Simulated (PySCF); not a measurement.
Al(H)3(OMe2) (C₂H₉AlO), SMILES COC.[AlH3] (of its parts, which are bonded in the computed structure), neutral, multiplicity 1.

Coordinates come from a PBE0-D3(BJ)/def2-SVP optimisation.

Computed with TDA-LC-ωPBE/def2-SVPD (PySCF).

Vertical excitations.  State labels are in the subgroup Cs.

| state | symmetry | energy (eV) | λ (nm) | f | main pairs |
|---|---|---|---|---|---|
| S1 | A' | 6.93 | 179 | 0.011 | HOMO→LUMO+1 66 %, HOMO→LUMO+3 17 % |
| S2 | A" | 7.11 | 174 | 0.013 | HOMO−1→LUMO+1 65 %, HOMO−1→LUMO+3 19 % |
| S3 | A' | 7.98 | 155 | 0.184 | HOMO→LUMO 74 %, HOMO→LUMO+1 13 % |
| S4 | A" | 8.02 | 155 | 0.008 | HOMO→LUMO+5 45 %, HOMO−1→LUMO+6 16 %, HOMO−1→LUMO+4 15 %, HOMO→LUMO+2 8 % |
| S5 | A" | 8.13 | 152 | 0.168 | HOMO−1→LUMO 72 %, HOMO−1→LUMO+1 14 % |
| S6 | A' | 8.81 | 141 | 0.050 | HOMO−2→LUMO+1 25 %, HOMO→LUMO+4 25 %, HOMO−2→LUMO 17 %, HOMO−2→LUMO+4 6 % |
| S7 | A' | 8.99 | 138 | 0.161 | HOMO→LUMO+4 28 %, HOMO→LUMO+6 27 %, HOMO→LUMO+3 13 %, HOMO−2→LUMO 10 % |
| S8 | A" | 9.03 | 137 | 0.391 | HOMO→LUMO+5 32 %, HOMO−1→LUMO+6 24 %, HOMO−1→LUMO+4 21 %, HOMO→LUMO+2 7 % |
| S9 | A' | 9.16 | 135 | 0.108 | HOMO−1→LUMO+5 75 % |
| S10 | A' | 9.30 | 133 | 0.010 | HOMO→LUMO+3 41 %, HOMO→LUMO+6 19 %, HOMO→LUMO+1 6 % |
| T1 | A' | 6.27 | 198 | 0 | HOMO→LUMO+1 58 %, HOMO→LUMO+3 19 % |
| T2 | A" | 6.41 | 193 | 0 | HOMO−1→LUMO+1 58 %, HOMO−1→LUMO+3 19 % |
| T3 | A" | 7.38 | 168 | 0 | HOMO→LUMO+5 56 %, HOMO−1→LUMO+6 9 % |
| T4 | A' | 7.51 | 165 | 0 | HOMO→LUMO 38 %, HOMO→LUMO+1 12 %, HOMO−1→LUMO+5 8 %, HOMO→LUMO+6 6 % |
Triplets are in the Tamm–Dancoff approximation.
